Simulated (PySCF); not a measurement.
| wavenumber (cm⁻¹) | absorption (km/mol per cm⁻¹) |
| --- | --- |
| 0 | 0.002 |
| 15 | 0.002 |
| 29 | 0.002 |
| 44 | 0.002 |
| 58 | 0.003 |
| 73 | 0.003 |
| 87 | 0.003 |
| 102 | 0.003 |
| 116 | 0.004 |
| 131 | 0.004 |
| 145 | 0.005 |
| 160 | 0.005 |
| 175 | 0.007 |
| 189 | 0.009 |
| 204 | 0.013 |
| 218 | 0.024 |
| 233 | 0.068 |
| 247 | 0.151 |
| 262 | 0.048 |
| 276 | 0.021 |
| 291 | 0.013 |
| 306 | 0.011 |
| 320 | 0.010 |
| 335 | 0.009 |
| 349 | 0.009 |
| 364 | 0.010 |
| 378 | 0.010 |
| 393 | 0.011 |
| 407 | 0.012 |
| 422 | 0.014 |
| 436 | 0.015 |
| 451 | 0.017 |
| 466 | 0.020 |
| 480 | 0.023 |
| 495 | 0.027 |
| 509 | 0.032 |
| 524 | 0.038 |
| 538 | 0.047 |
| 553 | 0.060 |
| 567 | 0.079 |
| 582 | 0.110 |
| 596 | 0.161 |
| 611 | 0.262 |
| 626 | 0.496 |
| 640 | 1.242 |
| 655 | 4.475 |
| 669 | 3.358 |
| 684 | 1.034 |
| 698 | 0.572 |
| 713 | 0.672 |
| 727 | 1.739 |
| 742 | 0.907 |
| 757 | 0.316 |
| 771 | 0.162 |
| 786 | 0.102 |
| 800 | 0.071 |
| 815 | 0.053 |
| 829 | 0.042 |
| 844 | 0.034 |
| 858 | 0.028 |

This is the computed harmonic infrared spectrum of singlet LrO₂⁻, Lorentzian lines of 21 cm⁻¹ full width. Level of theory: PBE0 in PySCF with Lr Stuttgart RSC 1997 with ECP60, O def2-SVP; scalar-relativistic core potentials, no spin–orbit coupling; density-fitted integrals.

Q: Which bands make it up, and how are they assigned?

A: In C2v symmetry, counting bands above 1 % of the strongest: 245 cm⁻¹ (a1, bend, 5.0 km/mol); 660 cm⁻¹ (b2, stretch, 188 km/mol); 731 cm⁻¹ (a1, stretch, 58 km/mol).

This need not be the most stable arrangement of these atoms. The lowest empty level of this anion is unbound, so it and the gap depend on the basis. The basis has no diffuse functions, which an anion would want. No spin–orbit coupling is included, which matters more the heavier the element.

The PySCF run behind this (3 atoms in its input) took 28 s on 4 threads (processor not recorded).
